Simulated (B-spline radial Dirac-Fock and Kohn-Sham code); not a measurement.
Model: ΔSCF Dirac-Fock with Breit, self-energy and vacuum polarisation, finite nucleus, configuration average. Program: a radial B-spline solver. The model has no electron correlation.

**Question.** Identify the element and charge state from the binding energies below (tabulated ground configuration; the least bound level is included).

```
level  binding energy (eV)
   1s               7695.9
   2s               1394.6
2p1/2               1273.1
2p3/2               1260.3
```

**Answer.** Fe¹⁶⁺: Z = 26 with 10 electrons, [He] 2s2 2p6. The hydrogen-like estimate √(E/Ry) = 23.8 for the K level lies 2.2 below Z; the outermost level, at 1260.3 eV, fixes the charge.

**Question.** Identify the element and charge state from the binding energies below (tabulated ground configuration; the least bound level is included).

```
level  binding energy (eV)
   L1              30405.2
   M3               6182.6
   N5               1425.5
   N7                967.1
   O2                728.3
   O3                608.3
 O6,7                292.5
```

**Answer.** Lr¹⁵⁺: Z = 103 with 88 electrons, [Xe] 4f14 5d10 5f8 6s2.

**Question.** An atom or ion in its tabulated ground configuration has these computed binding energies (the last is its least bound level). Which is it?

```
level  binding energy (eV)
    K                315.7
   L1                30.66
 L2,3                24.04
```

**Answer.** C⁺: Z = 6 with 5 electrons, [He] 2s2 2p1. The hydrogen-like estimate √(E/Ry) = 4.8 for the K level lies 1.2 below Z; the outermost level, at 24.04 eV, fixes the charge.

**Question.** An atom or ion in its tabulated ground configuration has these computed binding energies (the last is its least bound level). Which is it?

```
level  binding energy (eV)
   1s               6550.5
   2s                785.0
   3s                100.9
3p1/2                64.11
3p3/2                62.88
   3d                11.02
   4s                 6.64
```

**Answer.** Mn: Z = 25 with 25 electrons, [Ar] 3d5 4s2. The hydrogen-like estimate √(E/Ry) = 21.9 for the K level lies 3.1 below Z; the outermost level, at 6.64 eV, fixes the charge.
